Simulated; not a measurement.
Cost and result up the ladder for Fe(1,2-C2B9H11)(CO)3 (C5H11B9FeO3) (29 atoms). The state is a singlet with charge 0. Geometry: PBE-D4/def2-SVP.

Cartesian coordinates in Å:
```
Fe 1.056 -0.669 1.074
C -0.285 0.974 0.968
B -0.329 -1.433 -0.383
B -1.530 0.954 -1.496
B -1.877 -0.571 -0.639
B -1.849 0.950 0.257
B 0.237 1.062 -1.727
C -1.038 -0.451 0.831
B -0.549 1.954 -0.393
B 1.006 -0.425 -1.105
B 1.014 1.129 -0.127
B -0.598 -0.514 -1.886
H -0.311 1.479 1.942
H -0.502 -2.629 -0.374
H -2.331 1.450 -2.251
H -2.898 -1.212 -0.665
H -2.768 1.370 0.911
H 0.720 1.653 -2.664
H -1.539 -0.858 1.718
H -0.604 3.148 -0.237
H 1.969 -0.877 -1.682
H 1.904 1.915 0.094
H -0.734 -1.092 -2.939
C 1.422 -2.401 1.030
O 1.725 -3.517 1.020
C 1.036 -0.628 2.863
O 1.010 -0.594 4.020
C 2.759 -0.207 0.958
O 3.885 0.039 0.884
```

The program on 2 threads of AMD EPYC 7R13 on a shared host and a share (18 GiB) of an NVIDIA H100 80GB HBM3. Times are rough, and most runs start from the orbitals of an earlier one. PBE0-D4/def2-TZVP serves as the yardstick here, not as an exact answer. Differences are given only for rows in sets of like size (and for xTB, whose basis is part of the method), since another set adds its own error. Binding counts from free atoms at the same level (Fe quintet, C triplet, B doublet, H doublet, O triplet; other spins of the atoms weren't run), without zero-point energy or a counterpoise term.

Correlated methods freeze 22 core orbitals; core or outer-core shells of Fe are correlated, in sets that lack core-valence functions. The rows differ in basis, and correlated rows in double-zeta sets carry the largest basis error. Single mean-field runs in def2-TZVP are fitted with def2-universal-jkfit.

Correlated methods converge slowly with the basis, most of all in double-zeta sets.

| level | functions | wall time | binding energy per atom (eV) | difference from PBE0-D4/def2-TZVP (eV) | remarks |
| --- | --- | --- | --- | --- | --- |
| PBE-D4/def2-SVP | 324 | 2.5 s | 5.04 | – | – |
| PBE0-D4/def2-SVP | 324 | 2.9 s | 4.85 | – | – |
| PBE-D4/def2-TZVP | 638 | 4.5 s | 4.95 | 0.18 | – |
| B97M-V/def2-TZVP | 638 | 6 s | 4.75 | -0.02 | – |
| r2SCANh-D4/def2-TZVP | 638 | 6.5 s | 4.74 | -0.03 | – |
| PBE0-D4/def2-TZVP (with forces) | 638 | 7.5 s | 4.77 | 0.00 | – |
| r2SCAN-D4/def2-TZVP (with forces) | 638 | 9 s | 4.81 | 0.04 | – |
| CCSD(T)/def2-SVP | 324 | 35 s | 4.53 | – | test for broken spin undecided |
